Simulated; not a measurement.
Values are calculated unless marked as measured or tabulated.
Kinetic energies: the exact non-interacting value of the Kohn-Sham orbitals and orbital-free approximations, as 100 (|E| - |E exact|)/|E exact|, negative where the magnitude is too small. Species: Ar16+ [He]; Ne [Ne]; Yb2+ [Xe] 4f14; Mn2+ [Ar] 3d5; Am [Rn] 5f7 7s2. Code: a radial shooting solver on a logarithmic mesh with Libxc functionals. Model: non-relativistic Kohn-Sham, r2SCAN, spin-polarised, spherical densities, point nucleus; meta-GGA in the generalised Kohn-Sham scheme. Every spin shell is full or empty, so the densities are truly spherical. Functionals are evaluated on that one density, not self-consistently.

[
 {"functional": "exact (hartree)", "Ar16+": "312.866", "Ne": "128.640", "Yb2+": "13391.4", "Mn2+": "1149.26", "Am": "27695.5"},
 {"functional": "Thomas-Fermi", "Ar16+": "-8.42", "Ne": "-8.48", "Yb2+": "-4.88", "Mn2+": "-6.60", "Am": "-4.35"},
 {"functional": "von Weizsacker", "Ar16+": "0.00", "Ne": "-29.70", "Yb2+": "-62.90", "Mn2+": "-47.20", "Am": "-66.58"},
 {"functional": "TF + vW", "Ar16+": "+91.58", "Ne": "+61.82", "Yb2+": "+32.22", "Mn2+": "+46.21", "Am": "+29.07"},
 {"functional": "LC94", "Ar16+": "+2.19", "Ne": "-0.10", "Yb2+": "-0.04", "Mn2+": "+0.02", "Am": "+0.05"},
 {"functional": "APBEK", "Ar16+": "+2.04", "Ne": "+0.04", "Yb2+": "-0.01", "Mn2+": "+0.12", "Am": "+0.07"},
 {"functional": "revAPBEK", "Ar16+": "+2.93", "Ne": "+0.51", "Yb2+": "+0.14", "Mn2+": "+0.39", "Am": "+0.19"},
 {"functional": "Perdew 92", "Ar16+": "+2.72", "Ne": "-0.66", "Yb2+": "-0.75", "Mn2+": "-0.72", "Am": "-0.63"},
 {"functional": "LKT", "Ar16+": "+62.52", "Ne": "+36.69", "Yb2+": "+16.72", "Mn2+": "+25.55", "Am": "+14.94"},
 {"functional": "PG1", "Ar16+": "+55.19", "Ne": "+30.17", "Yb2+": "+13.04", "Mn2+": "+20.40", "Am": "+11.63"},
 {"functional": "DePristo-Kress", "Ar16+": "+2.87", "Ne": "-0.35", "Yb2+": "-0.25", "Mn2+": "-0.05", "Am": "-0.18"},
 {"functional": "Ernzerhof", "Ar16+": "+6.61", "Ne": "+0.23", "Yb2+": "-0.53", "Mn2+": "-0.27", "Am": "-0.44"}
]

Timing: 5 timed runs behind this took 0.05 to 0.83 s of wall time each (median 0.13 s), on one thread (processor not recorded).
